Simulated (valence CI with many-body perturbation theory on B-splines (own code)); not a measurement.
## E1 line list for Mc12+

Level of theory: configuration interaction combined with many-body perturbation theory (CI+MBPT): three valence electrons over a frozen Dirac-Fock core [Rn] 5f14, a basis of 9 s, 9 p, 10 d, 8 f, 5 g, 3 h, 1 i functions for each j, with the one-electron correlation potential Σ1 (screened to all orders), the two-electron term Σ2, the three-electron term Σ3, Breit, model QED; selected single and double excitations, second order for the rest, scaled by the run's own slope (own B-spline code, finite nucleus).

No measured levels were compared; by estimate terms of the open shell hold to 2 to 4 % of their energy, and close levels can change places. Core correlation moves these levels by up to 13000 cm⁻¹, and in measured spectra 5 to 20 % of such shifts remained as error; rates that hang on mixing are uncertain with them. The list stops below the first excitations out of the core. The start configuration was taken from a lighter ion of the sequence.

Lines 1 to 43 of 43 in falling wavelength, among levels below 366150 cm⁻¹, chosen from the strongest by gf and those to the six lowest levels. Wavelengths and rates use the calculated energies, so an error of 2000 cm⁻¹ moves a line at 14450 Å by 29 % and its rate by three times that or more. Electric multipoles are in the length gauge, E1 and E2 with the static RPA response of the core. Weak lines are less certain than strong ones. Lines between different terms over intervals too small for the method are left out, as are lines whose strength nearly cancels. The highest levels of a list are the least certain.

Levels are named by their leading jj configuration (3d3/2^4 stands for four electrons in 3d with j = 3/2), which in mixed levels can hold well under half, so a name can repeat and another be missing. Letters in brackets count levels of one name in rising energy.

| λ vac (Å) | Upper | Lower | A (s⁻¹) | S (a.u.) with core polarisation | S without |
| --- | --- | --- | --- | --- | --- |
| 14450 | (6d3/2^2 7p1/2) J=5/2 | (6d5/2^2 7s) J=7/2 | 1.16e+00 | 1.04e-05 | 1.76e-05 |
| 10710 | (6d3/2^2 7p1/2) J=5/2 | (6d5/2^2 7s) J=5/2 | 1.18e-01 | 4.28e-07 | 3.98e-07 |
| 8724 | (6d3/2^2 7p1/2) J=3/2 | (6d5/2^2 7s) J=3/2 | 7.20e+01 | 9.44e-05 | 1.38e-04 |
| 4719 | (6d3/2^2 7p1/2) J=3/2 | (6d5/2^2 7s) J=5/2 | 1.64e+02 | 3.41e-05 | 4.75e-05 |
| 1715 | (6d3/2^2 7p1/2) J=5/2 | (6d3/2 6d5/2 7s) J=7/2 [b] | 6.11e+04 | 9.13e-04 | 1.36e-03 |
| 1706 | (6d3/2^2 7p1/2) J=5/2 | (6d3/2 6d5/2 7s) J=3/2 [b] | 7.11e+05 | 1.04e-02 | 1.50e-02 |
| 1537 | (6d3/2^2 7p1/2) J=3/2 | (6d3/2 6d5/2 7s) J=1/2 | 3.07e+05 | 2.20e-03 | 3.27e-03 |
| 1519 | (6d3/2^2 7p1/2) J=5/2 | (6d3/2 6d5/2 7s) J=5/2 [b] | 1.76e+06 | 1.83e-02 | 2.62e-02 |
| 1427 | (6d3/2^2 7p1/2) J=5/2 | (6d3/2 6d5/2 7s) J=3/2 [a] | 1.45e+05 | 1.24e-03 | 1.78e-03 |
| 1419 | (6d3/2^2 7p1/2) J=3/2 | (6d3/2 6d5/2 7s) J=3/2 [b] | 1.16e+04 | 6.52e-05 | 1.24e-04 |
| 1310 | (6d3/2^2 7p1/2) J=5/2 | (6d3/2 6d5/2 7s) J=5/2 [a] | 3.42e+06 | 2.28e-02 | 3.26e-02 |
| 1287 | (6d3/2^2 7p1/2) J=3/2 | (6d3/2 6d5/2 7s) J=5/2 [b] | 3.39e+06 | 1.43e-02 | 2.02e-02 |
| 1230 | (6d3/2^2 7p1/2) J=5/2 | (6d3/2 6d5/2 7s) J=7/2 [a] | 3.93e+04 | 2.16e-04 | 3.28e-04 |
| 1220 | (6d3/2^2 7p1/2) J=3/2 | (6d3/2 6d5/2 7s) J=3/2 [a] | 1.16e+04 | 4.15e-05 | 6.72e-05 |
| 1134 | (6d3/2^2 7p1/2) J=3/2 | (6d3/2 6d5/2 7s) J=5/2 [a] | 6.12e+06 | 1.76e-02 | 2.51e-02 |
| 828.1 | (6d3/2^2 7p1/2) J=3/2 | (6d3/2^2 7s) J=1/2 | 4.60e+06 | 5.15e-03 | 7.77e-03 |
| 773.6 | (6d3/2^2 7p1/2) J=5/2 | (6d3/2^2 7s) J=5/2 | 1.03e+09 | 1.41e+00 | 2.05e+00 |
| 734.7 | (6d3/2^2 7p1/2) J=5/2 | (6d3/2^2 7s) J=3/2 | 1.53e+09 | 1.79e+00 | 2.60e+00 |
| 708.6 | (6d3/2^2 7p1/2) J=3/2 | (6d3/2^2 7s) J=5/2 | 2.33e+09 | 1.64e+00 | 2.37e+00 |
| 675.9 | (6d3/2^2 7p1/2) J=3/2 | (6d3/2^2 7s) J=3/2 | 7.42e+08 | 4.52e-01 | 6.54e-01 |
| 625.2 | (6d3/2^2 7p1/2) J=5/2 | (6d5/2^3) J=5/2 | 9.14e+05 | 6.62e-04 | 9.75e-04 |
| 582.4 | (6d3/2^2 7p1/2) J=5/2 | (6d5/2^3) J=3/2 | 1.03e+06 | 6.03e-04 | 8.98e-04 |
| 582.1 | (6d3/2^2 7p1/2) J=3/2 | (6d5/2^3) J=5/2 | 2.03e+06 | 7.89e-04 | 1.15e-03 |
| 544.8 | (6d3/2^2 7p1/2) J=3/2 | (6d5/2^3) J=3/2 | 1.76e+06 | 5.63e-04 | 7.67e-04 |
| 491.5 | (6d3/2^2 7p1/2) J=5/2 | (6d3/2 6d5/2^2) J=3/2 [b] | 3.45e+05 | 1.21e-04 | 1.36e-04 |
| 464.4 | (6d3/2^2 7p1/2) J=3/2 | (6d3/2 6d5/2^2) J=3/2 [b] | 7.60e+06 | 1.50e-03 | 1.86e-03 |
| 448.8 | (6d3/2^2 7p1/2) J=5/2 | (6d3/2 6d5/2^2) J=7/2 [b] | 9.32e+04 | 2.49e-05 | 2.96e-05 |
| 445.6 | (6d3/2^2 7p1/2) J=5/2 | (6d3/2 6d5/2^2) J=5/2 [b] | 7.60e+07 | 1.99e-02 | 2.89e-02 |
| 430.7 | (6d3/2^2 7p1/2) J=5/2 | (6d3/2 6d5/2^2) J=5/2 [a] | 3.80e+05 | 8.98e-05 | 1.33e-04 |
| 423.2 | (6d3/2^2 7p1/2) J=3/2 | (6d3/2 6d5/2^2) J=5/2 [b] | 1.15e+08 | 1.73e-02 | 2.54e-02 |
| 420.8 | (6d3/2^2 7p1/2) J=5/2 | (6d3/2 6d5/2^2) J=3/2 [a] | 3.50e+07 | 7.73e-03 | 1.10e-02 |
| 409.8 | (6d3/2^2 7p1/2) J=3/2 | (6d3/2 6d5/2^2) J=5/2 [a] | 7.49e+04 | 1.02e-05 | 1.12e-05 |
| 404.8 | (6d3/2^2 7p1/2) J=5/2 | (6d3/2 6d5/2^2) J=7/2 [a] | 1.29e+06 | 2.53e-04 | 3.38e-04 |
| 403.6 | (6d3/2^2 7p1/2) J=3/2 | (6d3/2 6d5/2^2) J=1/2 | 3.01e+06 | 3.91e-04 | 5.46e-04 |
| 371.6 | (6d3/2^2 7p1/2) J=5/2 | (6d3/2^2 6d5/2) J=5/2 [b] | 3.32e+07 | 5.04e-03 | 7.23e-03 |
| 356.0 | (6d3/2^2 7p1/2) J=3/2 | (6d3/2^2 6d5/2) J=5/2 [b] | 9.60e+06 | 8.55e-04 | 1.14e-03 |
| 340.8 | (6d3/2^2 7p1/2) J=5/2 | (6d3/2^2 6d5/2) J=7/2 | 2.90e+07 | 3.40e-03 | 4.65e-03 |
| 335.2 | (6d3/2^2 7p1/2) J=5/2 | (6d3/2^2 6d5/2) J=3/2 | 5.41e+07 | 6.04e-03 | 8.73e-03 |
| 328.4 | (6d3/2^2 7p1/2) J=5/2 | (6d3/2^2 6d5/2) J=5/2 [a] | 6.62e+06 | 6.94e-04 | 9.66e-04 |
| 328.1 | (6d3/2^2 7p1/2) J=3/2 | (6d3/2^2 6d5/2) J=1/2 | 4.31e+07 | 3.00e-03 | 4.06e-03 |
| 322.4 | (6d3/2^2 7p1/2) J=3/2 | (6d3/2^2 6d5/2) J=3/2 | 5.29e+07 | 3.50e-03 | 4.46e-03 |
| 284.4 | (6d3/2^2 7p1/2) J=5/2 | (6d3/2^3) J=3/2 | 5.55e+09 | 3.78e-01 | 5.31e-01 |
| 275.1 | (6d3/2^2 7p1/2) J=3/2 | (6d3/2^3) J=3/2 | 3.19e+10 | 1.31e+00 | 1.82e+00 |

Cost: a run of the calculation behind this took 2.5 min of wall time on one thread of Intel Xeon at 2.3 GHz. The host was shared, so the time is rough.
